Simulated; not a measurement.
Ni(methallyl)Me(PH3) (C₅H₁₃NiP), relaxed as a singlet with RKS PBE0-D4/def2-SVP, starting from the GFN2-xTB geometry. Force threshold 0.02 eV/Å.

Start:

Cartesian coordinates in Å:
```
Ni -0.2568 0.3943 0.4012
C -1.0083 -1.4231 -0.3256
C 0.3770 -1.4233 -0.2432
C 1.2347 -1.6553 -1.4561
C 0.9676 -0.9826 0.9772
H -1.6010 -1.5869 0.5779
H -1.4964 -1.7123 -1.2495
H 1.6663 -2.6556 -1.3934
H 0.6549 -1.5892 -2.3750
H 2.0536 -0.9389 -1.5021
H 0.4898 -1.2893 1.9126
H 2.0512 -0.9620 1.0344
C 0.8164 1.7704 1.3313
H 0.1402 2.3678 1.9612
H 1.1975 2.4314 0.5345
H 1.6660 1.4713 1.9504
P -1.8255 1.6362 -0.3364
H -3.1479 1.4046 0.0080
H -2.0853 1.7394 -1.6944
H -1.8942 3.0030 -0.1130
```

```
        step  energy (eV)  largest force component (eV/Å)  SCF passes
           1  -55700.5534                           0.950          24
           2  -55700.7251                           0.397          25
           3  -55700.7559                           0.193          26
4 (rejected)  -55700.6946                           1.115          25
           5  -55700.7649                           0.146          24
6 (rejected)  -55700.7649                           0.110          23
           7  -55700.7675                           0.045          24
           8  -55700.7680                           0.023          25
           9  -55700.7682                           0.018          16
```

Force components are those of the run's own axes.

End:

```xyz
20

Ni   -0.203    0.354    0.374
C    -1.020   -1.397   -0.272
C     0.388   -1.462   -0.189
C     1.224   -1.595   -1.430
C     0.978   -1.091    1.042
H    -1.630   -1.677    0.596
H    -1.501   -1.561   -1.243
H     1.519   -2.650   -1.564
H     0.672   -1.288   -2.329
H     2.146   -0.999   -1.361
H     0.483   -1.344    1.987
H     2.064   -0.981    1.105
C     0.761    1.788    1.237
H     0.106    2.349    1.931
H     1.108    2.514    0.477
H     1.645    1.471    1.812
P    -1.778    1.595   -0.362
H    -3.101    1.353    0.100
H    -2.092    1.619   -1.750
H    -1.769    3.004   -0.161
```

By distances, no bond broke or formed. The bond that changes most is Ni1–C2, from 2.10 to 2.04 Å (atoms count from 1).

No frequencies were taken in this run, so the end may be a saddle point.

Hardware: 4 threads of Arm Neoverse N1 on a shared host. Wall time 78 s.
